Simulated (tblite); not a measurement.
Compound: C6H13PS.
Z-matrix (Å and degrees, GFN2-xTB geometry), rows numbered from 1:
```
C 
C   1  1.5242
C   2  1.5267  1  112.85
C   3  1.5274  2  112.80  1   178.79
C   4  1.5267  3  112.44  2    67.15
C   5  1.5241  4  111.96  3   -65.20
P   6  1.8345  5  112.21  4    57.76
S   7  1.9297  2  117.19  1   -59.37
H   1  1.0899  2  110.34  3    57.89
H   1  1.0883  2  110.91  3   -62.48
H   1  1.0898  2  109.86  3   177.25
H   2  1.0994  1  109.33  3   122.51
H   3  1.0932  2  108.58  1    57.51
H   3  1.0936  2  109.21  1   -59.41
H   4  1.0922  3  108.87  2  -172.11
H   4  1.0929  3  109.44  2   -54.67
H   5  1.0928  4  109.45  3   173.88
H   5  1.0929  4  109.24  3    56.20
H   6  1.0949  5  111.57  4   179.08
H   6  1.0963  5  111.22  4   -60.99
H   7  1.4040  2  100.99  1    67.49
```

Computed with GFN2-xTB (tblite): harmonic, unscaled wavenumbers at the GFN2-xTB geometry, gas phase. The method is semi-empirical: single wavenumbers can be off by several per cent or more. Modes of hydrogen on phosphorus can be 10 to 20 % off. One conformer, not necessarily the lowest.

Harmonic wavenumbers (cm⁻¹): 79.2, 141.5, 153.8, 191.0, 233.5, 252.4, 286.8, 321.4, 363.5, 399.4, 506.6, 620.1, 699.0, 739.0, 772.6, 825.3, 857.3, 873.5, 903.1, 919.5, 944.4, 985.6, 1032.2, 1036.4, 1057.6, 1099.8, 1130.7, 1142.6, 1165.6, 1209.8, 1224.9, 1259.1, 1267.7, 1276.9, 1337.2, 1347.6, 1353.9, 1409.0, 1425.4, 1477.8, 1483.2, 1487.3, 1489.1, 1492.7, 2180.5, 2877.3, 2919.0, 2936.8, 2953.1, 2960.7, 2966.4, 2972.1, 2978.0, 2986.1, 3008.0, 3015.0, 3025.0.

A = 2102, B = 1173, C = 807.1 MHz; mass 148.048 u (most abundant isotopes); point group C1, symmetry number 1.

Q: What is the zero-point energy?

A: Half the sum of the wavenumbers: 39026 cm⁻¹ = 466.86 kJ/mol.

Q: What is S at 298.15 K and 1 bar for an ideal gas of classical rigid rotors and harmonic oscillators?

A: Translation 171.18, rotation 123.30, vibration 98.79: S = 393.3 J/(mol K).

Q: And Cp and H(298.15 K) − H(0)?

A: Cp = 156.35 J/(mol K), of which vibrations give 123.09 (their classical limit is 57 R = 473.9); H(298.15 K) − H(0) = 26.96 kJ/mol without the zero-point energy, 17.05 from vibrations.

Q: How do the functions run with temperature in this model?

A: 
| T (K) | S (J/(mol K)) | Cp (J/(mol K)) | H − H(0) (kJ/mol) | G − H(0) (kJ/mol) | ln q(vib) |
| --- | --- | --- | --- | --- | --- |
| 50 | 239.8 | 45.2 | 1.84 | -10.15 | 0.14 |
| 100 | 278.9 | 70.2 | 4.73 | -23.16 | 0.81 |
| 373.15 | 432.2 | 192.1 | 40.04 | -121.25 | 6.76 |
| 500 | 496.2 | 246.2 | 67.95 | -180.17 | 9.85 |
| 750 | 611.7 | 323.0 | 139.82 | -318.99 | 16.05 |
| 1000 | 712.0 | 373.3 | 227.27 | -484.76 | 22.04 |

q(vib) and H(0) count from the zero-point level.

Q: Which modes carry the vibrational entropy at 298.15 K?

A: 79.2 cm⁻¹: 16.36; 141.5 cm⁻¹: 11.65; 153.8 cm⁻¹: 10.98; 191.0 cm⁻¹: 9.28; 233.5 cm⁻¹: 7.75; 252.4 cm⁻¹: 7.17 J/(mol K); the other 51 give 35.60 together.

Q: What must be added to the electronic energy to get the Gibbs energy at 298.15 K and 1 bar?

A: ZPE + [H(298.15 K) − H(0)] − T·S = 466.86 + 26.96 − 117.25 = 376.57 kJ/mol.

Hindered rotation and anharmonicity are outside this model. Other conformers, if any are populated, would add a mixing term that is left out. The structure is chiral; the term R ln 2 for an equal mix with its mirror image is left out.

Run time: the GFN2-xTB harmonic vibrations run behind this (21 atoms in its input) took 0.72 s (wall time) on one thread of Arm Neoverse V2. The host was shared with other jobs.
